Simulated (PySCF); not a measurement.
## Computed spin Hamiltonian

Species: C6H9O2 (doublet state).
Bonds: C1–C2, C2–C3, C2–C4, C4–C5, C5–O6 (double), C5–C7, C7–O8, C2–O8. Hydrogens: H9, H10, H11 on C1; H12, H13, H14 on C3; H15, H16 on C4; H17 on C7.

As a line formula: `CC1(C)CC(=O)[CH]O1` [radical].

Computed with UKS B3LYP, pcH-1 on C H O, non-relativistic, mean-field spin-orbit, GIAO (PySCF). Isolated species at its GFN2-xTB geometry, gas phase. A GFN2-xTB geometry isn't a minimum of the functional, and hyperfine couplings can be far from their values at a DFT geometry. The SCF solution wasn't tested for stability.

- g1, g2, g3: 2.00205, 2.00579, 2.00776
- g_iso: 2.00520
- Form of g: rhombic: the two nearest values differ by 35 % of g3 − g1
- ⟨S²⟩: 0.7586 (exact 0.7500)
- α and β electrons: 31, 30
- HOMO–LUMO gap, α and β orbitals: 6.23, 4.01 eV
- Basis functions: 290

Isotropic coupling and dipolar principal values T1 to T3, in MHz; ρ(0) is the spin density at the nucleus:

```
atom  isotope  a_iso     T1     T2    T3  Mulliken spin population  ρ(0) (bohr⁻³)
  C1      13C    6.2   -1.0   -0.7   1.7                      0.01         0.0055
  C2      13C   -4.6   -1.0   -0.7   1.7                     -0.01        -0.0041
  C3      13C    6.2   -0.9   -0.7   1.7                      0.01         0.0055
  C4      13C   -5.9   -0.9   -0.6   1.5                     -0.01        -0.0053
  C5      13C  -29.7   -3.2   -0.6   3.8                     -0.03        -0.0264
  O6      17O  -20.3  -90.9   45.2  45.7                      0.29         0.0335
  C7      13C   41.6  -49.2  -48.3  97.5                      0.58         0.0370
  O8      17O  -26.6  -81.6   39.8  41.8                      0.18         0.0439
  H9       1H   -0.2   -1.8   -1.6   3.4                      0.00         0.0000
 H10       1H    0.7   -1.1   -1.0   2.1                      0.00         0.0001
 H11       1H   -0.6   -2.2   -1.6   3.9                      0.00        -0.0001
 H12       1H   -0.6   -2.2   -1.6   3.9                      0.00        -0.0001
 H13       1H   -0.2   -1.8   -1.5   3.3                      0.00        -0.0001
 H14       1H    0.6   -1.1   -1.0   2.1                      0.00         0.0001
 H15       1H   12.7   -2.4   -1.2   3.6                      0.01         0.0028
 H16       1H   12.5   -2.4   -1.2   3.6                      0.01         0.0028
 H17       1H  -41.0  -22.4   -2.4  24.8                     -0.03        -0.0092
```

Largest spin populations (Mulliken): C7 (+0.58), O6 (+0.29) and O8 (+0.18). Three atoms exceed +0.15. The angles at C7 add up to 360.0°, so it is planar; its axial dipolar tensor and the negative coupling of its proton fit spin in a p orbital normal to that plane.

The SMILES `CC1(C)CC(=O)[CH]O1` draws the unpaired electron on C7, whose computed spin population is only +0.58.

Axes: g2 points within 11° of the C7–H17 bond.

Under fast tumbling the dipolar parts average out, and these isotropic splittings remain: 1 × 1H (H17, I = 1/2, 2 lines) with 1.46 mT and 2 × 1H (H15/H16, I = 1/2, 3 lines) with 0.45 mT.

Class means assume fast exchange of nuclei equivalent by connectivity; if that motion is slow, each nucleus keeps its own coupling.

The 13C coupling of C7 (41.6 MHz) shows only in satellite lines or after enrichment, since that isotope makes up about 1.07 % of natural carbon.

The 17O coupling of O8 (-26.6 MHz) shows only in satellite lines or after enrichment, since that isotope makes up about 0.038 % of natural oxygen.

Examples of negative spin density at the nucleus (bohr⁻³): C5 (-0.0264), H17 (-0.0092) and C4 (-0.0053).

Hardware: Arm Neoverse V2, one thread, shared host. Cost: 80 s (with the writing of density and orbital grids), 1.1 GiB resident at most.
